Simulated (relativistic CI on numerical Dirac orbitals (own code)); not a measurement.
**Es⁵²⁺: computed level list**

Calculated at this level of theory: Dirac-Coulomb-Breit CI, KLI orbitals optimised for each configuration, model QED, unscaled Slater integrals (own radial code, finite nucleus).

Configurations in the expansion (outside the closed core [Ar] 3d10): 4s2.4p6.4d10.4f, 4s2.4p6.4d9.4f2, 4s2.4p5.4d10.4f2, 4s2.4p6.4d10.5s, 4s2.4p6.4d10.5p, 4s2.4p4.4d10.4f3, 4s.4p6.4d10.4f2, 4s2.4p6.4d9.4f.5s, 4s2.4p6.4d10.5d, 4s2.4p6.4d8.4f2.5s, 4s2.4p6.4d9.5s2, 4s2.4p6.4d9.4f.5p, 4s2.4p6.4d10.5f, 4p6.4d10.4f3, 4s2.4p6.4d9.5s.5p, 4s2.4p6.4d10.5g. Levels of other configurations are missing.

The lowest level is 4s2.4p6.4d10.4f 2F°_5/2, with 100 % of that term; Hund's rules for 4s2.4p6.4d10.4f give 2F° with J = 5/2, in agreement.

```tsv
No.	Configuration	Term	J	E (cm⁻¹)	%	jj configuration (%)
1	4s2.4p6.4d10.4f	2F°	5/2	0	100	4f5/2 (100)
2	4s2.4p6.4d10.4f	2F°	7/2	189462	100	4f7/2 (100)
3	4d9.4f2(3H)	4F	5/2	2574104	37	4d5/2^5 4f5/2^2 (98)
4	4d9.4f2(3H)	4F	3/2	2574334	86	4d5/2^5 4f5/2^2 (93)
5	4d9.4f2(3H)	4G	7/2	2605011	35	4d5/2^5 4f5/2^2 (95)
6	4d9.4f2(3H)	2K	13/2	2623139	45	4d5/2^5 4f5/2^2 (99)
7	4d9.4f2(3H)	4H	9/2	2640407	32	4d5/2^5 4f5/2^2 (98)
8	4d9.4f2(3F)	4F	5/2	2650869	24	4d5/2^5 4f5/2^2 (95)
9	4d9.4f2(3H)	4I	11/2	2656869	31	4d5/2^5 4f5/2^2 (99)
10	4d9.4f2(3F)	4D	3/2	2682944	36	4d5/2^5 4f5/2^2 (93)
11	4d9.4f2(3F)	4G	7/2	2687024	33	4d5/2^5 4f5/2^2 (96)
12	4d9.4f2(3F)	4P	1/2	2705688	56	4d5/2^5 4f5/2^2 (92)
13	4d9.4f2(3F)	2H	9/2	2716299	30	4d5/2^5 4f5/2^2 (97)
14	4d9.4f2(3H)	4F	7/2	2752270	41	4d5/2^5 4f5/2 4f7/2 (98)
15	4d9.4f2(3F)	4F	9/2	2780726	44	4d5/2^5 4f5/2 4f7/2 (93)
16	4d9.4f2(3H)	4K	15/2	2783415	71	4d5/2^5 4f5/2 4f7/2 (100)
17	4d9.4f2(3H)	4F	5/2	2786729	46	4d5/2^5 4f5/2 4f7/2 (93)
18	4d9.4f2(3F)	4H	11/2	2803288	50	4d5/2^5 4f5/2 4f7/2 (98)
19	4d9.4f2(1I)	2G	7/2	2806635	37	4d5/2^5 4f5/2 4f7/2 (97)
20	4d9.4f2(1S)	2D	5/2	2808217	26	4d5/2^5 4f5/2^2 (79)
21	4d9.4f2(3F)	4H	13/2	2815338	39	4d5/2^5 4f5/2 4f7/2 (98)
22	4d9.4f2(3H)	2H	9/2	2831135	45	4d5/2^5 4f5/2 4f7/2 (98)
23	4d9.4f2(1I)	2L	17/2	2833804	66	4d5/2^5 4f5/2 4f7/2 (94)
24	4d9.4f2(3F)	4D	5/2	2835317	34	4d5/2^5 4f5/2 4f7/2 (90)
25	4d9.4f2(3H)	4I	13/2	2840784	41	4d5/2^5 4f5/2 4f7/2 (100)
26	4d9.4f2(1G)	2H	11/2	2845333	34	4d5/2^5 4f5/2 4f7/2 (99)
27	4d9.4f2(3H)	4G	9/2	2845467	51	4d5/2^5 4f5/2 4f7/2 (97)
28	4d9.4f2(1G)	2D	3/2	2845750	59	4d5/2^5 4f5/2 4f7/2 (95)
29	4d9.4f2(3F)	2G	7/2	2848830	29	4d5/2^5 4f5/2 4f7/2 (95)
30	4d9.4f2(3F)	4D	1/2	2856976	45	4d5/2^5 4f5/2 4f7/2 (98)
```

Energies count from the lowest computed level; ° marks odd parity. Percentages are summed over parent terms; the parents shown are those of the largest component, closed shells are left out there. Filled j subshells are mostly left out of the jj labels.

The mean weight of the leading LS term, summed over parents, in these 30 levels is 47 %, and that of the leading jj configuration (from the same eigenvectors) 96 %, so jj coupling describes them better and the LS labels are nominal.

At this charge energies of transitions that change n are usually good to better than 1 %, and those within a shell (Δn = 0) to a few per cent.

LS names give the leading component of a level, which can be under half, so a name can repeat, a term be missing and a line seem to break the LS rules.

The calculation behind this took 2.5 s of wall time on one thread (processor not recorded).
